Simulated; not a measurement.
Someone proposes this structure and relaxes it. [SiHCl]+ (intended: bonds Si1–H2, Si1–Cl3), every atom displaced at random, sigma 0.10 A.

```xyz
3

Si     0.0614    -0.0708     0.7795
H      1.2801    -0.3323    -0.2119
Cl    -1.3415     0.4032    -0.5676
```
Charge +1, spin multiplicity 2.

### Question
Describe the outcome of relaxing it with PBE0-D3(BJ)/def2-TZVP, unrestricted.

### Answer
After 5 energy evaluations the energy has fallen by 4.60 kcal/mol and the intended bonds are there. The end point (Cs): minimum.

Final geometry:
```xyz
3

Si     0.0771    -0.0635     0.6137
H      1.3669    -0.3633    -0.1047
Cl    -1.4439     0.4269    -0.5090
```

At the end point <S²> = 0.76. Bonds are judged by distance (1.2 times the sum of covalent radii, 1.32 for bridging hydrogen, 1.5 where pieces are held stiffly; atoms across a flat four-ring of two O, N, S or halogen bridges, and doubly bridged s-block atoms, are not joined).
